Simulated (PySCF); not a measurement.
dimethyl thioether (C₂H₆S), singlet, geometry from GFN2-xTB; PySCF with BLYP/6-31G, TDA.

A correct input:

Here is a job for PySCF.
```python
from pyscf import gto, scf, dft, tdscf

mol = gto.Mole()
mol.atom = '''
    C    -0.00785030    1.37740407   -0.51360720
    S     0.00254915   -0.00233310    0.66481604
    C     0.00387440   -1.37376512   -0.52330710
    H    -0.00953359    2.29198623    0.06939964
    H     0.88368653    1.33243683   -1.13329467
    H    -0.90367752    1.32479552   -1.12646809
    H     0.01000382   -2.29241661    0.05323624
    H    -0.89238709   -1.32447364   -1.13580872
    H     0.89497696   -1.31683233   -1.14263530
'''
mol.basis = '6-31g'
mol.verbose = 4
mol.build()

mf = dft.RKS(mol)
mf.xc = 'blyp'
mf.kernel()
td = mf.TDA()
td.nstates = 5
td.kernel()
td.analyze()
```

It converges to -477.88309 Eh.

Edit:
```diff
 td.nstates = 5
+td.analyze()
 td.kernel()
-td.analyze()
```

Q: What happens when this is run?

A: td.analyze() was called ahead of td.kernel(). The run stops with an error: `TypeError: unsupported operand type(s) for *: 'NoneType' and 'float'`.

Edit:
```diff
 mf.xc = 'blyp'
+mf.max_cycle = 2
 mf.kernel()
```

Q: Predict the outcome of the edited job.

A: The response ran on an unconverged SCF. The run doesn't converge: `WARN: Ground state SCF is not converged`.

Edit:
```diff
 mf.kernel()
-td = mf.TDA()
+td = mf.TDDFT_TDA()
 td.nstates = 5
```

Q: Predict the outcome of the edited job.

A: The class name is misspelt. The run stops with an error: `AttributeError: 'RKS' object has no attribute 'TDDFT_TDA'`.
